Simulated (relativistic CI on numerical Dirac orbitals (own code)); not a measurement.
**Electric-dipole transitions in Cn LXXX**

These numbers are calculated, not measured: Dirac-Coulomb-Breit CI, separate exchange-only KLI orbitals for each configuration, model QED, unscaled Slater integrals (own radial code, finite nucleus).

CI space (outside the closed core [Ar] 3d10): 4s²4p³, 4s²4p²4d, 4s4p⁴, 4s²4p4d², 4s²4p²4f, 4p⁵, 4s4p³4d, 4s²4p4f², 4s4p³4f, 4s²4p4d4f, 4p³4d², 4s4p²4d², 4p³4f², 4p⁴4d, 4s4p²4d4f, 4p⁴4f. Levels of other configurations are missing.

| λ vac (nm) | Lower | Upper | A (s⁻¹) | log gf | S velocity/length |
| --- | --- | --- | --- | --- | --- |
| 0.96050 | 4s²4p²4d ²D5/2 [3] | 4s²4p4d² ²F°7/2 [63] | 2.80e+13 | 0.49 | 1.01 |
| 0.96416 | 4s²4p²4d ²D3/2 [2] | 4s²4p4d² ²D°3/2 [36] | 8.85e+13 | 0.69 | 0.99 |
| 0.96671 | 4s²4p²4f ²F°5/2 [4] | 4s²4p4d4f ²D3/2 [109] | 6.07e+13 | 0.53 | 0.95 |
| 0.96705 | 4s²4p²4d ²D5/2 [3] | 4s²4p4d² ²P°3/2 [61] | 5.12e+13 | 0.46 | 0.97 |
| 0.96759 | 4s²4p²4f ²F°5/2 [4] | 4s²4p4d4f ²F5/2 [108] | 5.56e+13 | 0.67 | 0.98 |
| 0.96773 | 4s²4p²4f ²F°7/2 [5] | 4s²4p4d4f ²D5/2 [125] | 6.35e+13 | 0.73 | 0.95 |
| 0.96857 | 4s²4p²4d ²D5/2 [3] | 4s²4p²4f ²F°5/2 [60] | 4.07e+13 | 0.54 | 0.99 |
| 0.96952 | 4s²4p³ ²P°3/2 [1] | 4s²4p²4d ²P1/2 [18] | 5.60e+13 | 0.20 | 1.02 |
| 0.97027 | 4s²4p³ ²P°3/2 [1] | 4s²4p²4d ²D3/2 [17] | 7.20e+13 | 0.61 | 1.02 |
| 0.97201 | 4s²4p²4f ²F°7/2 [5] | 4s²4p4d4f ²G9/2 [122] | 5.73e+13 | 0.91 | 1.02 |
| 0.97424 | 4s²4p³ ²P°3/2 [1] | 4s²4p²4d ²D5/2 [16] | 4.75e+13 | 0.61 | 1.02 |
| 0.97470 | 4s²4p³ ⁴S°3/2 [6] | 4s²4p²4d ²D3/2 [127] | 3.67e+13 | 0.32 | 1.02 |
| 0.97500 | 4s²4p²4f ²F°7/2 [5] | 4s²4p4d4f ²F7/2 [119] | 5.68e+13 | 0.81 | 0.98 |
| 0.97705 | 4s²4p²4f ²F°5/2 [4] | 4s²4p4d4f ²G7/2 [107] | 6.09e+13 | 0.84 | 1.01 |
| 0.97880 | 4s4p⁴ ⁴P5/2 [9] | 4s4p³4d ²F°7/2 [185] | 2.54e+13 | 0.47 | 1.02 |
| 0.97927 | 4s4p⁴ ⁴P5/2 [9] | 4s4p³4d ⁴D°5/2 [184] | 3.36e+13 | 0.46 | 1.02 |
| 0.98101 | 4s²4p³ ²D°5/2 [7] | 4s²4p²4d ²F7/2 [128] | 3.25e+13 | 0.57 | 1.02 |
| 0.98246 | 4s²4p²4d ²D5/2 [3] | 4s²4p²4f ²F°5/2 [54] | 2.11e+13 | 0.26 | 0.98 |
| 0.98446 | 4s²4p²4d ²D5/2 [3] | 4s²4p²4f ²F°7/2 [53] | 3.00e+13 | 0.54 | 1.00 |
| 0.99874 | 4s²4p²4d ²D3/2 [2] | 4s²4p4d² ⁴G°5/2 [34] | 2.00e+13 | 0.25 | 1.00 |
| 1.0440 | 4s²4p³ ²D°5/2 [7] | 4s4p⁴ ²D3/2 [121] | 3.44e+13 | 0.35 | 1.00 |
| 1.0479 | 4s²4p²4d ²D3/2 [2] | 4s4p³4d ²F°5/2 [32] | 2.72e+13 | 0.43 | 1.02 |
| 1.0489 | 4s²4p³ ²P°3/2 [1] | 4s4p⁴ ²P3/2 [11] | 2.49e+13 | 0.22 | 1.00 |
| 1.0532 | 4s²4p²4f ²F°7/2 [5] | 4s4p³4f ²G9/2 [101] | 1.83e+13 | 0.48 | 1.04 |
| 1.0542 | 4s²4p²4f ²F°7/2 [5] | 4s4p³4f ²F7/2 [100] | 1.67e+13 | 0.35 | 1.01 |
| 1.0608 | 4s²4p²4d ²D5/2 [3] | 4s4p³4d ⁴D°7/2 [41] | 1.67e+13 | 0.35 | 1.03 |
| 2.4093 | 4s²4p²4d ²G7/2 [15] | 4s²4p²4f ²H°9/2 [57] | 3.93e+12 | 0.53 | 1.01 |
| 2.4838 | 4s²4p³ ⁴S°3/2 [6] | 4s²4p²4d ⁴P5/2 [23] | 3.90e+12 | 0.34 | 1.01 |
| 2.5114 | 4s²4p³ ²D°5/2 [7] | 4s²4p²4d ²F7/2 [24] | 3.87e+12 | 0.47 | 1.01 |
| 2.5642 | 4s²4p³ ²P°3/2 [1] | 4s²4p²4d ²D5/2 [3] | 2.20e+12 | 0.11 | 1.01 |

Terms are leading LS components. Brackets give the number of a level in order of energy, since labels repeat. The list gives strong lines, with weight on those to low levels, among the lowest 200 of 1625 levels, so that lines to higher ones, which can be the strongest, are missing. Levels whose partners in the same complex of configurations lie outside the list can be far off, and so can their lines. Rates are taken at the computed energies, electric ones in the length gauge. A velocity-to-length ratio far from 1 marks an uncertain rate.

At this charge energies of transitions that change n are usually good to better than 1 %, and those within a shell (Δn = 0) to a few per cent.

LS names give the leading component of a level, which can be under half, so a name can repeat, a term be missing and a line seem to break the LS rules.

Timing: the run behind this needed 0.81 s (wall time) on one thread (processor not recorded).
